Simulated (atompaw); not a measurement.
**Logarithmic derivatives: Es (Z = 99), PAW (atompaw)**

| Item | Value |
| --- | --- |
| Element | einsteinium (Es) |
| Generator | atompaw 4.2.0.5 |
| Type | PAW |
| Functional | PBE |
| Relativity | scalar-relativistic |
| Frozen core | [Xe] 4f14 5d10 6s2 |
| Valence charge | 19 |
| Reference configuration | 5f10 6p6 6d0 7s0 7p0 (charge +3) |
| Partial waves | 7s (bound, empty): rc 3.00 bohr; 7s channel at 0.25 Ry: rc 2.25 bohr; 6p (bound): rc 2.65 bohr; 7p (bound, empty): rc 2.70 bohr; 6d (bound, empty): rc 3.00 bohr; 6d channel at -0.6 Ry: rc 3.00 bohr; 5f (bound): rc 0.85 bohr; 5f channel at -1.45 Ry: rc 0.85 bohr |
| Local potential | vpsmatchnc scheme with l = 4 at -0.5 Ry, radius 2.75 bohr |
| Core correction | smooth core density matched at 1.60 bohr |
| Augmentation charge | besselshape compensation charge, radius 2.95 bohr; PAW radius 3.00 bohr; waves and projectors: custom polynom vanderbiltortho |

The phase is arctan(r·u′/u) with u = r·R(r), unwrapped; energies in Ry, scanned from -6 to 5 Ry. A pole is an energy at which the radial function vanishes at the test radius. The pseudo phase is shifted by a multiple of π to meet the all-electron one at the reference energy, and phase errors are pseudo minus all-electron; the curves can meet again beyond the range given. Levels narrower than the energy grid can be missing from the lists of poles.

| channel | radius (bohr) | reference energy (Ry) | poles, all-electron | poles, pseudo | unbroken range about the reference energy with phases within 0.05 rad | phase error 1 Ry above the reference energy (rad) |
| --- | --- | --- | --- | --- | --- | --- |
| s | 3.02 | -1.78 | -0.04 | -2.79, -0.04 | -2.6 to 2.6 | +0.001 |
| p | 3.02 | -1.25 | -3.73, 1.81 | -3.73, 1.68 | below 2.9 | -0.003 |
| d | 3.02 | -1.72 | -1.11, 4.48 | -1.11, 3.97 | below 1.3 | -0.000 |
| f | 3.02 | -2.49 | -2.46, 1.84 | -2.46, 1.87 | below 3.9 | +0.000 |

Note: ghost state, extra bound levels that the all-electron valence spectrum of the same l lacks: s at -38.1 eV. A true bound ghost makes a file unfit for plane-wave use.

Phases in the s channel:

| E (Ry) | all-electron | pseudo |
| --- | --- | --- |
| -6.00 | 1.407 | 4.535 |
| -5.52 | 1.388 | 4.521 |
| -5.04 | 1.369 | 4.504 |
| -4.56 | 1.347 | 4.481 |
| -4.08 | 1.315 | 4.449 |
| -3.60 | 1.268 | 4.399 |
| -3.12 | 1.189 | 4.305 |
| -2.64 | 1.018 | 1.059 |
| -2.16 | 0.470 | 0.477 |
| -1.68 | -0.811 | -0.811 |
| -1.20 | -1.300 | -1.299 |
| -0.72 | -1.462 | -1.462 |
| -0.24 | -1.545 | -1.545 |
| 0.24 | -1.601 | -1.601 |
| 0.72 | -1.648 | -1.648 |
| 1.20 | -1.696 | -1.694 |
| 1.68 | -1.753 | -1.749 |
| 2.16 | -1.840 | -1.826 |
| 2.64 | -2.011 | -1.963 |
| 3.12 | -2.524 | -2.295 |
| 3.60 | -3.777 | -3.277 |
| 4.08 | -4.307 | -4.114 |
| 4.56 | -4.478 | -4.384 |

Timing: the atompaw run behind this took 15 s (wall time) on one thread (processor not recorded).
